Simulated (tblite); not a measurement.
Parent: `[CH3:1][CH2:2][Si:3]([NH2:4])([NH2:5])[O:6][SiH3:7]` with C1–C2–Si3–N4 -179°, C2–Si3–N4–H 160° and -65°, C2–Si3–N5–H -49° and 176°, C2–Si3–O6–Si7 -40°, C2H12N2OSi2.

Structures optimised with GFN2-xTB, isolated species. One conformer each, not checked by frequencies here.

```json
{"coordinate of the parent": "C1–C2", "value": "1.525 Å"}
{"coordinate of the parent": "C2–Si3", "value": "1.896 Å"}
{"coordinate of the parent": "Si3–N4", "value": "1.725 Å"}
{"coordinate of the parent": "Si3–N5", "value": "1.731 Å"}
{"coordinate of the parent": "Si3–O6", "value": "1.638 Å"}
{"coordinate of the parent": "O6–Si7", "value": "1.613 Å"}
{"coordinate of the parent": "C1–C2–Si3", "value": "113.4°"}
{"coordinate of the parent": "C2–Si3–N4", "value": "109.4°"}
{"coordinate of the parent": "C2–Si3–N5", "value": "108.8°"}
{"coordinate of the parent": "C2–Si3–O6", "value": "110.4°"}
{"coordinate of the parent": "N4–Si3–N5", "value": "113.1°"}
{"coordinate of the parent": "N4–Si3–O6", "value": "104.9°"}
{"coordinate of the parent": "N5–Si3–O6", "value": "110.1°"}
{"coordinate of the parent": "Si3–O6–Si7", "value": "153.9°"}
```

Question: How does the shared frame change in `[CH3:1][CH2:2][Si:3]([NH2:4])([NH2:5])[S:6][SiH3:7]` with C1–C2–Si3–N4 171°, C2–Si3–N4–H 61° and -164°, C2–Si3–N5–H 180° and 47°, C2–Si3–S6–Si7 55°, C2H12N2SSi2? Atoms pair as C1 = C1, C2 = C2, Si3 = Si3, N4 = N4, N5 = N5 (parent first).

Answer: 
| parent | relative | value in the relative | change |
| --- | --- | --- | --- |
| C1–C2 | C1–C2 | 1.524 Å | -0.001 |
| C2–Si3 | C2–Si3 | 1.897 Å | +0.001 |
| Si3–N4 | Si3–N4 | 1.724 Å | -0.001 |
| Si3–N5 | Si3–N5 | 1.729 Å | -0.002 |
| C1–C2–Si3 | C1–C2–Si3 | 113.3° | -0.1 |
| C2–Si3–N4 | C2–Si3–N4 | 108.7° | -0.7 |
| C2–Si3–N5 | C2–Si3–N5 | 108.6° | -0.2 |
| N4–Si3–N5 | N4–Si3–N5 | 113.8° | +0.7 |

No shared bond changes by more than 0.004 Å. Bonds of the relative outside the shared frame: Si3–S6 2.183, S6–Si7 2.133 Å. Point group C1 → C1.

Question: How does the shared frame change in `[CH:1]#[C:2][CH2:3][CH2:4][Si:5]([NH2:6])([NH2:7])[O:8][SiH3:9]` with C2–C3–C4–Si5 177°, C3–C4–Si5–N6 -58°, C4–Si5–N6–H -52° and 172°, C4–Si5–N7–H 76° and -60°, C4–Si5–O8–Si9 -174°, C4H12N2OSi2? Atoms pair as C1 = C3, C2 = C4, Si3 = Si5, N4 = N7, N5 = N6, O6 = O8, Si7 = Si9 (parent first).

Answer: 
```json
{"parent": "C1–C2", "relative": "C3–C4", "value in the relative": "1.531 Å", "change": "+0.006"}
{"parent": "C2–Si3", "relative": "C4–Si5", "value in the relative": "1.900 Å", "change": "+0.004"}
{"parent": "Si3–N4", "relative": "Si5–N7", "value in the relative": "1.726 Å", "change": "+0.001"}
{"parent": "Si3–N5", "relative": "Si5–N6", "value in the relative": "1.725 Å", "change": "-0.006"}
{"parent": "Si3–O6", "relative": "Si5–O8", "value in the relative": "1.635 Å", "change": "-0.003"}
{"parent": "O6–Si7", "relative": "O8–Si9", "value in the relative": "1.613 Å", "change": "0.000"}
{"parent": "C1–C2–Si3", "relative": "C3–C4–Si5", "value in the relative": "111.8°", "change": "-1.6"}
{"parent": "C2–Si3–N4", "relative": "C4–Si5–N7", "value in the relative": "118.4°", "change": "+9.0"}
{"parent": "C2–Si3–N5", "relative": "C4–Si5–N6", "value in the relative": "107.5°", "change": "-1.3"}
{"parent": "C2–Si3–O6", "relative": "C4–Si5–O8", "value in the relative": "105.2°", "change": "-5.2"}
{"parent": "N4–Si3–N5", "relative": "N7–Si5–N6", "value in the relative": "103.8°", "change": "-9.3"}
{"parent": "N4–Si3–O6", "relative": "N7–Si5–O8", "value in the relative": "106.3°", "change": "+1.4"}
{"parent": "N5–Si3–O6", "relative": "N6–Si5–O8", "value in the relative": "116.1°", "change": "+6.0"}
{"parent": "Si3–O6–Si7", "relative": "Si5–O8–Si9", "value in the relative": "150.5°", "change": "-3.4"}
```

Of the parent's bonds, C1–C2 and Si3–N5 change most and about equally (-0.006 to +0.006 Å). Bonds of the relative outside the shared frame: C1≡C2 1.197, C2–C3 1.448 Å. Point group C1 → C1.

Question: How does the shared frame change in `[CH2:1]=[CH:2][Si:3]([NH2:4])([NH2:5])[O:6][SiH3:7]` with C1–C2–Si3–N4 -24°, C2–Si3–N4–H 177° and -48°, C2–Si3–N5–H -71° and 151°, C2–Si3–O6–Si7 -38°, C2H10N2OSi2? Atoms pair as C1 = C1, C2 = C2, Si3 = Si3, N4 = N5, N5 = N4, O6 = O6, Si7 = Si7 (parent first).

Answer: 
```tsv
parent	relative	value in the relative	change
C1–C2	C1=C2	1.322 Å	-0.203
C2–Si3	C2–Si3	1.879 Å	-0.017
Si3–N4	Si3–N5	1.724 Å	-0.001
Si3–N5	Si3–N4	1.730 Å	-0.001
Si3–O6	Si3–O6	1.637 Å	-0.001
O6–Si7	O6–Si7	1.612 Å	-0.001
C1–C2–Si3	C1–C2–Si3	125.5°	+12.1
C2–Si3–N4	C2–Si3–N5	109.5°	+0.1
C2–Si3–N5	C2–Si3–N4	108.9°	+0.1
C2–Si3–O6	C2–Si3–O6	109.7°	-0.7
N4–Si3–N5	N5–Si3–N4	113.0°	-0.1
N4–Si3–O6	N5–Si3–O6	104.9°	0.0
N5–Si3–O6	N4–Si3–O6	110.7°	+0.6
Si3–O6–Si7	Si3–O6–Si7	154.6°	+0.7
```

Of the parent's bonds, C1–C2 changes most (-0.203 Å). Point group C1 → C1.

Question: How does the shared frame change in `[CH3:1][SiH2:2][CH2:3][Si:4]([NH2:5])([NH2:6])[O:7][SiH3:8]` with C1–Si2–C3–Si4 67°, Si2–C3–Si4–N5 -175°, C3–Si4–N5–H -44° and -179°, C3–Si4–N6–H 156° and -70°, C3–Si4–O7–Si8 -32°, C2H14N2OSi3? Atoms pair as C2 = C3, Si3 = Si4, N4 = N6, N5 = N5, O6 = O7, Si7 = Si8 (parent first).

Answer: 
| parent | relative | value in the relative | change |
| --- | --- | --- | --- |
| C2–Si3 | C3–Si4 | 1.891 Å | -0.005 |
| Si3–N4 | Si4–N6 | 1.727 Å | +0.002 |
| Si3–N5 | Si4–N5 | 1.734 Å | +0.003 |
| Si3–O6 | Si4–O7 | 1.636 Å | -0.002 |
| O6–Si7 | O7–Si8 | 1.611 Å | -0.002 |
| C2–Si3–N4 | C3–Si4–N6 | 111.5° | +2.1 |
| C2–Si3–N5 | C3–Si4–N5 | 108.0° | -0.8 |
| C2–Si3–O6 | C3–Si4–O7 | 110.8° | +0.4 |
| N4–Si3–N5 | N6–Si4–N5 | 111.9° | -1.2 |
| N4–Si3–O6 | N6–Si4–O7 | 104.4° | -0.5 |
| N5–Si3–O6 | N5–Si4–O7 | 110.3° | +0.2 |
| Si3–O6–Si7 | Si4–O7–Si8 | 155.1° | +1.2 |

Of the parent's bonds, C2–Si3 changes most (-0.005 Å). Bonds of the relative outside the shared frame: C1–Si2 1.897, Si2–C3 1.897 Å. Point group C1 → C1.

Question: How does the shared frame change in `[CH3:1][CH2:2][Si:3]([NH2:4])([NH2:5])[OH:6]` with C1–C2–Si3–N4 59°, C2–Si3–N4–H -46° and -178°, C2–Si3–N5–H 173° and -54°, C2–Si3–O6–H -67°, C2H10N2OSi? Atoms pair as C1 = C1, C2 = C2, Si3 = Si3, N4 = N5, N5 = N4, O6 = O6 (parent first).

Answer: 
```tsv
parent	relative	value in the relative	change
C1–C2	C1–C2	1.524 Å	-0.001
C2–Si3	C2–Si3	1.900 Å	+0.004
Si3–N4	Si3–N5	1.733 Å	+0.008
Si3–N5	Si3–N4	1.731 Å	0.000
Si3–O6	Si3–O6	1.642 Å	+0.004
C1–C2–Si3	C1–C2–Si3	113.6°	+0.2
C2–Si3–N4	C2–Si3–N5	106.7°	-2.7
C2–Si3–N5	C2–Si3–N4	108.5°	-0.3
C2–Si3–O6	C2–Si3–O6	112.9°	+2.5
N4–Si3–N5	N5–Si3–N4	113.6°	+0.5
N4–Si3–O6	N5–Si3–O6	106.8°	+1.9
N5–Si3–O6	N4–Si3–O6	108.4°	-1.7
```

Of the parent's bonds, Si3–N4 changes most (+0.008 Å). Point group C1 → C1.

These are computed values.

Cost: 6 timed runs behind this (GFN2-xTB geometry optimisation; inputs of 16 to 22 atoms) took 0.46 to 3.1 s of wall time each (median 1.4 s), on one thread of Arm Neoverse N1. The hosts were shared with other jobs.
